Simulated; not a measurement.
A set of 12 reactions (substitution), with CCSD(T)/CBS values in kJ/mol:

| reaction | ΔE |
| --- | --- |
| `F[CH2][SnH2][Cl]` + `[SiH3]S` → `FCS[SiH3]` + `[Cl][SnH3]` | 13.7 |
| `COc1cccc(C(=O)O)c1` + CH₃OH → `COC(=O)O` + `COc1ccccc1` | -11.7 |
| `CC1[SiH2][SiH2]1` + CH₃SH → `CSC1[SiH2][SiH2]1` + CH₄ | -26.1 |
| `F[C](F)(F)[Ge]([Cl])([Cl])[Cl]` + `OB(O)[TeH]` → `OB(O)[Te]C(F)(F)F` + `[Cl][GeH]([Cl])[Cl]` | -8.5 |
| `CN(C)[SiH]([SiH3])Cl` + `N=CCN` → `C/N=C\CN` + `CN[SiH]([SiH3])Cl` | 12.5 |
| `BOC[SiH3]` + `O[SiH3]` → `BOCO[SiH3]` + SiH₄ | 36.7 |
| `C=C[CH2][GeH2][F]` + `CCN` → `C=CNCC` + `[CH3][GeH2][F]` | -1.5 |
| `CCC(C)N` + CH₃NH₂ → `CNC(C)N` + `CC` | 6.6 |
| `CB(C)CO` + `COB(O)Cl` → `COB(Cl)OC` + `CBCO` | 103.3 |
| `CSC[SeH]` + CH₃OH → `COCSC` + H₂Se | 20.3 |
| `C[NH][Zr]([Cl])([Cl])[Cl]` + `[NH2][Ga]([Cl])[Cl]` → `C[NH][Ga]([Cl])[Cl]` + `[NH2][Zr]([Cl])([Cl])[Cl]` | 8.3 |
| `C=C[CH2][SnH2][F]` + `CCCO` → `C=COCCC` + `[CH3][SnH2][F]` | 8.2 |

Gas-phase electronic energies from the program, PBE0-D4/def2-TZVP geometries. CBS: MP2 limit from def2 TZ/QZ plus the TZ coupled-cluster correction, frozen cores. This one scheme is used for every species. DFT in def2-TZVPP. B3LYP here is the variant with VWN-RPA as its local correlation; programs differ in this. def2 core potentials past Kr. For Ga, Ge, Se, Sn, Te, Zr outer-core shells are correlated without core-valence functions, which leaves a few kJ/mol of doubt a bond. Scalar relativity is left out up to krypton. Each species was taken in one conformer, which may not be the lowest.

Q: Give the mean, mean absolute and largest difference (level minus CCSD(T)/CBS, kJ/mol) for: PBE-D4, r2SCAN-D4, PBE0-D4, B3LYP-D4, ωB97M-V, PBE, r2SCAN, B3LYP, HF/def2-TZVPP, SCS-MP2/def2-TZVPP, CCSD/def2-TZVPP, CCSD(T)/def2-TZVPP, MP2/def2-QZVPP, CCSD/CBS(def2). (An estimate is asked.)

A: The calculation gave: 
```
             level  mean  mean absolute  largest
            PBE-D4  -3.2            3.8    -12.4
         r2SCAN-D4  -4.1            5.2    -13.1
           PBE0-D4  -2.5            3.8    -10.0
          B3LYP-D4  -3.9            4.5    -10.0
           ωB97M-V  -3.0            4.1     -7.5
               PBE  -3.6            4.8    -12.8
            r2SCAN  -4.2            5.3    -13.1
             B3LYP  -4.7            6.4    -11.0
     HF/def2-TZVPP  -6.4           10.3    -23.8
SCS-MP2/def2-TZVPP  -0.3            2.5      6.0
   CCSD/def2-TZVPP  -0.4            3.6      8.8
CCSD(T)/def2-TZVPP  -0.4            3.2      7.9
    MP2/def2-QZVPP   1.5            2.9      6.6
    CCSD/CBS(def2)   0.0            1.2      4.0
```

The largest T1 diagnostic in the set is 0.015, for `[NH2][Zr]([Cl])([Cl])[Cl]` (customary mark 0.02).

CCSD(T)/CBS is a level of theory with its own doubt, and the functionals carry their triple-zeta basis error, so these figures describe this set and don't rank the functionals.

Wall times of runs on species here (3 to 19 atoms): PBE-D4/def2-TZVPP single point (47 runs), 0.3 to 13 s each on 2 to 8 threads, plus one NVIDIA H100 GPU for 7 of the runs; r2SCAN-D4/def2-TZVPP single point (47 runs), 0.6 to 17 s each on 2 to 8 threads, plus one NVIDIA H100 GPU for 7 of the runs; MP2/def2-QZVPP single point (40 runs), 3.6 to 73 s each on 2 to 8 threads, plus one NVIDIA H100 GPU for 7 of the runs; PBE0-D4/def2-TZVP vibrational analysis (36 runs), 1.7 s to 9.1 min each on 2 to 8 threads, plus one NVIDIA H100 GPU for 3 of the runs. They ran on various AMD EPYC, Arm Neoverse and Intel Xeon processors (where recorded). Some hosts and some GPUs were shared with other jobs. The program was a development build.
